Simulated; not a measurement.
All-electron atom: the californium ion Cf29+ in [Xe] 4f14 5d1.

Calculated with a radial shooting solver on a logarithmic mesh with Libxc functionals: non-relativistic Kohn-Sham, LB94 model potential, spin-polarised, spherical densities, point nucleus; open shells are filled with parallel spins first (spin-orbit coupling, left out, can overturn this in heavy ions); relativity is left out, which matters for an element this heavy.

Energy parts (eV):
| part | energy |
|---|---|
| kinetic | 803048.06 |
| electron-nucleus | -1846723.56 |
| Hartree | 253878.59 |
(The LB94 potential has no energy functional, so no total or exchange-correlation energy is given.)

Orbitals (lengths in bohr, moments of r in powers of bohr; r(90%) holds 90 % of the orbital's charge):
orbital,occ.,eigenvalue (eV),r(90%),<r>
1s up,1,-115624.7,0.0274,0.01541
1s down,1,-115624.7,0.0274,0.01541
2s up,1,-21013.11,0.0984,0.06432
2s down,1,-21012.90,0.0984,0.06432
2p up,3,-20409.92,0.0873,0.05418
2p down,3,-20409.81,0.0873,0.05418
3s up,1,-6013.781,0.231,0.1591
3s down,1,-6013.714,0.231,0.1591
3p up,3,-5712.775,0.223,0.1506
3p down,3,-5712.664,0.223,0.1506
3d up,5,-5149.426,0.200,0.1301
3d down,5,-5149.184,0.200,0.1301
4s up,1,-2144.959,0.474,0.3342
4s down,1,-2144.870,0.474,0.3342
4p up,3,-2001.915,0.476,0.3320
4p down,3,-2001.812,0.476,0.3321
4d up,5,-1734.512,0.476,0.3247
4d down,5,-1734.387,0.476,0.3248
4f up,7,-1362.819,0.463,0.3042
4f down,7,-1362.716,0.463,0.3043
5s up,1,-1018.848,0.877,0.6312
5s down,1,-1018.418,0.877,0.6306
5p up,3,-956.3394,0.898,0.6431
5p down,3,-955.8576,0.898,0.6425
5d up,1,-842.9757,0.942,0.6670
5d down,0,-842.4212,0.942,0.6664

The highest occupied level is 5d up at -842.98 eV. The electron density at the nucleus is 6.812e+05 e/bohr^3.

Cost: the run behind this took 0.28 s on one thread (processor not recorded).
